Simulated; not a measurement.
The same group exchange along the group B, Al, Ga, In.

Computed with an electronic-structure code on PBE0-D4/def2-TZVP structures; ΔE is electronic, products minus reactants. CCSD(T)/CBS adds triple-zeta CCSD(T) − MP2 to the extrapolated MP2 energy (def2 sets, frozen cores). This one scheme is used for every species. Functionals use def2-TZVPP. Elements past krypton have def2 core potentials. For Ga, In outer-core shells are correlated without core-valence functions, which leaves a few kJ/mol of doubt a bond. Scalar relativity is left out up to krypton. Each species was taken in one conformer, which may not be the lowest.

| reaction | CCSD(T)/CBS(def2) (kJ/mol) |
| --- | --- |
| `FBCF` + `FC(F)C(F)(F)F` → `FCC(F)(F)C(F)(F)F` + `BF` | 26 |
| `F[CH2][AlH][F]` + `FC(F)C(F)(F)F` → `FCC(F)(F)C(F)(F)F` + `[F][AlH2]` | 1 |
| `F[CH2][GaH][F]` + `FC(F)C(F)(F)F` → `FCC(F)(F)C(F)(F)F` + `[F][GaH2]` | 4 |
| `F[CH2][InH][F]` + `FC(F)C(F)(F)F` → `FCC(F)(F)C(F)(F)F` + `[F][InH2]` | ? |

Question: Fill in the missing values. (An estimate is asked.)

Answer: the program gave: `F[CH2][InH][F]` + `FC(F)C(F)(F)F` → `FCC(F)(F)C(F)(F)F` + `[F][InH2]`: -6.1 kJ/mol.

Largest T1 diagnostic: 0.016, for `[F][InH2]`.

Wall-clock times of runs on species here: PBE0-D4/def2-TZVP vibrational analysis (10 runs), 2.1 s to 2 min each. They ran on 2 to 4 threads of various AMD EPYC and Arm Neoverse processors (where recorded), plus one NVIDIA H100 GPU for one of the runs. Some shared hosts and GPUs; development build.
